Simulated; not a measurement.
U V, configuration [Rn] 5f2.

Method: scalar-relativistic Kohn-Sham, BLYP, spin-polarised, spherical densities, point nucleus; open shells are filled with parallel spins first (spin-orbit coupling, left out, can overturn this in heavy ions); computed with a radial shooting solver on a logarithmic mesh with Libxc functionals.

Energy parts (Ry):
| part | energy |
|---|---|
| total | -55955.6073 |
| kinetic | 65903.6689 |
| electron-nucleus | -141484.2625 |
| Hartree | 20568.7522 |
| exchange-correlation | -943.7659 |

Orbitals (lengths in bohr, moments of r in powers of bohr; <r^-3> diverges for s and p1/2):
[
 {"orbital": "1s down", "occ.": "1", "eigenvalue (Ry)": "-8537.531", "<1/r>": "123.1", "<r^-3>": "-", "<r>": "0.01363"},
 {"orbital": "1s up", "occ.": "1", "eigenvalue (Ry)": "-8537.530", "<1/r>": "123.1", "<r^-3>": "-", "<r>": "0.01363"},
 {"orbital": "2s up", "occ.": "1", "eigenvalue (Ry)": "-1598.612", "<1/r>": "28.98", "<r^-3>": "-", "<r>": "0.05726"},
 {"orbital": "2s down", "occ.": "1", "eigenvalue (Ry)": "-1598.612", "<1/r>": "28.98", "<r^-3>": "-", "<r>": "0.05726"},
 {"orbital": "2p up", "occ.": "3", "eigenvalue (Ry)": "-1327.638", "<1/r>": "24.15", "<r^-3>": "47550", "<r>": "0.05340"},
 {"orbital": "2p down", "occ.": "3", "eigenvalue (Ry)": "-1327.637", "<1/r>": "24.15", "<r^-3>": "47550", "<r>": "0.05340"},
 {"orbital": "3s up", "occ.": "1", "eigenvalue (Ry)": "-405.7454", "<1/r>": "10.68", "<r^-3>": "-", "<r>": "0.1478"},
 {"orbital": "3s down", "occ.": "1", "eigenvalue (Ry)": "-405.7310", "<1/r>": "10.68", "<r^-3>": "-", "<r>": "0.1478"},
 {"orbital": "3p up", "occ.": "3", "eigenvalue (Ry)": "-330.5719", "<1/r>": "9.319", "<r^-3>": "11530", "<r>": "0.1521"},
 {"orbital": "3p down", "occ.": "3", "eigenvalue (Ry)": "-330.5569", "<1/r>": "9.319", "<r^-3>": "11530", "<r>": "0.1521"},
 {"orbital": "3d up", "occ.": "5", "eigenvalue (Ry)": "-265.5930", "<1/r>": "8.647", "<r^-3>": "1281", "<r>": "0.1383"},
 {"orbital": "3d down", "occ.": "5", "eigenvalue (Ry)": "-265.5814", "<1/r>": "8.647", "<r^-3>": "1281", "<r>": "0.1383"},
 {"orbital": "4s up", "occ.": "1", "eigenvalue (Ry)": "-105.4983", "<1/r>": "4.657", "<r^-3>": "-", "<r>": "0.3201"},
 {"orbital": "4s down", "occ.": "1", "eigenvalue (Ry)": "-105.4886", "<1/r>": "4.657", "<r^-3>": "-", "<r>": "0.3201"},
 {"orbital": "4p up", "occ.": "3", "eigenvalue (Ry)": "-80.95626", "<1/r>": "4.093", "<r^-3>": "3032", "<r>": "0.3450"},
 {"orbital": "4p down", "occ.": "3", "eigenvalue (Ry)": "-80.94815", "<1/r>": "4.092", "<r^-3>": "3031", "<r>": "0.3450"},
 {"orbital": "4d up", "occ.": "5", "eigenvalue (Ry)": "-56.33733", "<1/r>": "3.697", "<r^-3>": "306.7", "<r>": "0.3580"},
 {"orbital": "4d down", "occ.": "5", "eigenvalue (Ry)": "-56.32851", "<1/r>": "3.697", "<r^-3>": "306.7", "<r>": "0.3580"},
 {"orbital": "4f up", "occ.": "7", "eigenvalue (Ry)": "-30.24431", "<1/r>": "3.353", "<r^-3>": "68.47", "<r>": "0.3546"},
 {"orbital": "4f down", "occ.": "7", "eigenvalue (Ry)": "-30.23027", "<1/r>": "3.353", "<r^-3>": "68.46", "<r>": "0.3545"},
 {"orbital": "5s up", "occ.": "1", "eigenvalue (Ry)": "-25.65738", "<1/r>": "2.099", "<r^-3>": "-", "<r>": "0.6666"},
 {"orbital": "5s down", "occ.": "1", "eigenvalue (Ry)": "-25.60831", "<1/r>": "2.101", "<r^-3>": "-", "<r>": "0.6660"},
 {"orbital": "5p up", "occ.": "3", "eigenvalue (Ry)": "-18.07303", "<1/r>": "1.809", "<r^-3>": "717.2", "<r>": "0.7507"},
 {"orbital": "5p down", "occ.": "3", "eigenvalue (Ry)": "-18.00736", "<1/r>": "1.812", "<r^-3>": "720.0", "<r>": "0.7498"},
 {"orbital": "5d up", "occ.": "5", "eigenvalue (Ry)": "-10.10348", "<1/r>": "1.502", "<r^-3>": "59.22", "<r>": "0.8803"},
 {"orbital": "5d down", "occ.": "5", "eigenvalue (Ry)": "-10.02076", "<1/r>": "1.505", "<r^-3>": "59.53", "<r>": "0.8791"},
 {"orbital": "6s up", "occ.": "1", "eigenvalue (Ry)": "-6.21458", "<1/r>": "0.9165", "<r^-3>": "-", "<r>": "1.439"},
 {"orbital": "6s down", "occ.": "1", "eigenvalue (Ry)": "-6.12903", "<1/r>": "0.9131", "<r^-3>": "-", "<r>": "1.444"},
 {"orbital": "6p up", "occ.": "3", "eigenvalue (Ry)": "-4.28825", "<1/r>": "0.7485", "<r^-3>": "130.2", "<r>": "1.727"},
 {"orbital": "6p down", "occ.": "3", "eigenvalue (Ry)": "-4.22142", "<1/r>": "0.7434", "<r^-3>": "127.8", "<r>": "1.737"},
 {"orbital": "5f up", "occ.": "2", "eigenvalue (Ry)": "-2.94593", "<1/r>": "0.9862", "<r^-3>": "6.332", "<r>": "1.324"},
 {"orbital": "5f down", "occ.": "0", "eigenvalue (Ry)": "-2.85911", "<1/r>": "0.9813", "<r^-3>": "6.285", "<r>": "1.334"},
 {"orbital": "6d up", "occ.": "0", "eigenvalue (Ry)": "-2.41760", "<1/r>": "0.5386", "<r^-3>": "7.575", "<r>": "2.354"},
 {"orbital": "6d down", "occ.": "0", "eigenvalue (Ry)": "-2.38103", "<1/r>": "0.5319", "<r^-3>": "7.309", "<r>": "2.378"},
 {"orbital": "7s up", "occ.": "0", "eigenvalue (Ry)": "-2.26588", "<1/r>": "0.4198", "<r^-3>": "-", "<r>": "3.046"},
 {"orbital": "7s down", "occ.": "0", "eigenvalue (Ry)": "-2.24659", "<1/r>": "0.4168", "<r^-3>": "-", "<r>": "3.066"}
]

The highest occupied level is 5f up at -40.081 eV. Spin moment in Bohr magnetons: 2. Summed over all electrons, <r^2> = 47.50 bohr^2, which gives a Langevin (diamagnetic) susceptibility term of -37.6 x 10^-6 cm^3/mol.

The calculation behind this took 0.43 s (wall time) on one thread (processor not recorded).
